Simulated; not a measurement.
Values are calculated unless marked as measured or tabulated.
All-electron atom: Ac0.25- in [Rn] 7s2 6d(up 1, down 0.25) (fractional occupations, a model configuration). Level of theory: scalar-relativistic Kohn-Sham, r2SCAN, spin-polarised, spherical densities, finite nucleus; meta-GGA in the generalised Kohn-Sham scheme; Fermi nuclear charge, rms radius 5.6697 fm (a radial shooting solver on a logarithmic mesh with Libxc functionals).

Radial electron density D(r) = 4 pi r^2 rho(r):

r (bohr),D(r) (e/bohr),spin D(r)
0.002419,55.22,0.0000435
0.002839,65.28,0.0000488
0.003332,76.16,0.0000528
0.00391,87.50,0.0000541
0.004625,99.32,0.0000506
0.005428,109.7,0.0000396
0.00637,118.4,0.0000175
0.007475,124.4,-0.0000202
0.008842,127.2,-0.0000819
0.01038,126.2,-0.000167
0.01218,122.3,-0.000279
0.01429,117.0,-0.000417
0.01677,112.8,-0.000567
0.01984,113.0,-0.000703
0.02328,120.0,-0.000754
0.02732,133.7,-0.000635
0.03206,151.4,-0.000223
0.03762,166.8,0.000619
0.0445,173.2,0.00207
0.05222,166.7,0.00396
0.06129,151.7,0.00607
0.07192,138.7,0.00782
0.0844,138.0,0.00843
0.09984,151.5,0.00712
0.1172,164.4,0.00412
0.1375,160.5,0.000820
0.1613,136.4,-0.000437
0.1893,108.6,0.00222
0.224,98.37,0.00861
0.2628,108.5,0.0140
0.3084,117.1,0.0138
0.362,105.8,0.00708
0.4248,78.25,-0.00000341
0.5025,51.56,0.00253
0.5897,39.28,0.0183
0.692,35.31,0.0380
0.812,30.77,0.0426
0.9529,23.23,0.0238
1.127,15.49,-0.00491
1.323,10.90,-0.00864
1.552,8.470,0.0337
1.822,6.618,0.116
2.155,4.604,0.206
2.529,2.928,0.259
2.968,1.823,0.262
3.483,1.244,0.226
4.087,0.9277,0.166
4.835,0.6582,0.0993
5.673,0.4137,0.0484
6.658,0.2152,0.0182
7.813,0.08949,0.00559
9.169,0.02917,0.00161
10.85,0.006940,0.000449
12.73,0.001403,0.000117
14.94,0.0002337,0.0000223

D(r) has 4 maxima, at r = 0.00913, 0.0445, 0.124, 0.308 bohr, and minima at 0.0182, 0.0785, 0.220 bohr, inside which lie 1.85, 10.89, 30.13 electrons.

Time and hardware: the run behind this took 0.27 s (wall time) on one thread (processor not recorded).
